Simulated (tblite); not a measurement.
Parent: `[O:1]=[CH:2][NH:3][C@H:4]1[CH:5]=[CH:6][CH2:7]1` with O1–C2–N3–C4 1°, C2–N3–C4–C5 135°, C5H7NO.

Structures optimised with GFN2-xTB, isolated species. One conformer each, not checked by frequencies here.

| coordinate of the parent | value |
| --- | --- |
| O1=C2 | 1.205 Å |
| C2–N3 | 1.346 Å |
| N3–C4 | 1.438 Å |
| C4–C5 | 1.510 Å |
| C5=C6 | 1.329 Å |
| C6–C7 | 1.504 Å |
| C4–C7 | 1.559 Å |
| O1–C2–N3 | 125.4° |
| C2–N3–C4 | 122.5° |
| N3–C4–C5 | 117.0° |
| N3–C4–C7 | 116.8° |
| C5–C4–C7 | 85.8° |
| C4–C5–C6 | 94.0° |
| C5–C6–C7 | 94.8° |
| C4–C7–C6 | 85.5° |

Problem. How does the shared frame change in `[O:1]=[CH:2][NH:3][C@@H:4]1[CH:5]=[CH:6][C@@H:7]1[N:8]([SiH3:9])[SiH3:10]` with O1–C2–N3–C4 6°, C2–N3–C4–C5 -147°, C6–C7–N8–Si9 -11°, C5H12N2OSi2? Atoms pair as O1 = O1, C2 = C2, N3 = N3, C4 = C4, C5 = C5, C6 = C6, C7 = C7 (parent first).

Solution. 
| parent | relative | value in the relative | change |
| --- | --- | --- | --- |
| O1=C2 | O1=C2 | 1.205 Å | 0.000 |
| C2–N3 | C2–N3 | 1.346 Å | 0.000 |
| N3–C4 | N3–C4 | 1.434 Å | -0.004 |
| C4–C5 | C4–C5 | 1.507 Å | -0.003 |
| C5=C6 | C5=C6 | 1.329 Å | 0.000 |
| C6–C7 | C6–C7 | 1.506 Å | +0.002 |
| C4–C7 | C4–C7 | 1.582 Å | +0.023 |
| O1–C2–N3 | O1–C2–N3 | 125.6° | +0.2 |
| C2–N3–C4 | C2–N3–C4 | 122.4° | -0.1 |
| N3–C4–C5 | N3–C4–C5 | 116.9° | -0.1 |
| N3–C4–C7 | N3–C4–C7 | 116.2° | -0.6 |
| C5–C4–C7 | C5–C4–C7 | 85.2° | -0.6 |
| C4–C5–C6 | C4–C5–C6 | 94.8° | +0.8 |
| C5–C6–C7 | C5–C6–C7 | 94.9° | +0.1 |
| C4–C7–C6 | C4–C7–C6 | 85.2° | -0.3 |

Of the parent's bonds, C4–C7 changes most (+0.023 Å). Bonds of the relative outside the shared frame: C7–N8 1.435, N8–Si9 1.735, N8–Si10 1.745 Å.

Problem. How does the shared frame change in `[CH2:1]=[N:2][C@@H:3]1[CH:4]=[CH:5][C@H:6]1[NH:7][CH:8]=[O:9]` with C1–N2–C3–C4 134°, C5–C6–N7–C8 -158°, C6–N7–C8–O9 3°, C6H8N2O? Atoms pair as O1 = O9, C2 = C8, N3 = N7, C4 = C6, C5 = C5, C6 = C4, C7 = C3 (parent first).

Solution. 
| parent | relative | value in the relative | change |
| --- | --- | --- | --- |
| O1=C2 | O9=C8 | 1.206 Å | +0.001 |
| C2–N3 | C8–N7 | 1.347 Å | +0.001 |
| N3–C4 | N7–C6 | 1.436 Å | -0.002 |
| C4–C5 | C6–C5 | 1.505 Å | -0.005 |
| C5=C6 | C5=C4 | 1.330 Å | +0.001 |
| C6–C7 | C4–C3 | 1.513 Å | +0.009 |
| C4–C7 | C6–C3 | 1.580 Å | +0.021 |
| O1–C2–N3 | O9–C8–N7 | 124.8° | -0.6 |
| C2–N3–C4 | C8–N7–C6 | 121.3° | -1.2 |
| N3–C4–C5 | N7–C6–C5 | 118.7° | +1.7 |
| N3–C4–C7 | N7–C6–C3 | 118.2° | +1.4 |
| C5–C4–C7 | C5–C6–C3 | 85.2° | -0.6 |
| C4–C5–C6 | C6–C5–C4 | 95.0° | +1.0 |
| C5–C6–C7 | C5–C4–C3 | 94.4° | -0.4 |
| C4–C7–C6 | C6–C3–C4 | 85.1° | -0.4 |

Of the parent's bonds, C4–C7 changes most (+0.021 Å). Bonds of the relative outside the shared frame: C1=N2 1.253, N2–C3 1.421 Å.

The numbers are calculated, not measured.

Run times: 3 timed runs behind this (GFN2-xTB geometry optimisation; inputs of 14 to 22 atoms) took 1 to 7.9 s of wall time each, on one thread of Intel Xeon or Intel Xeon at 2.5 GHz. The hosts were shared with other jobs.
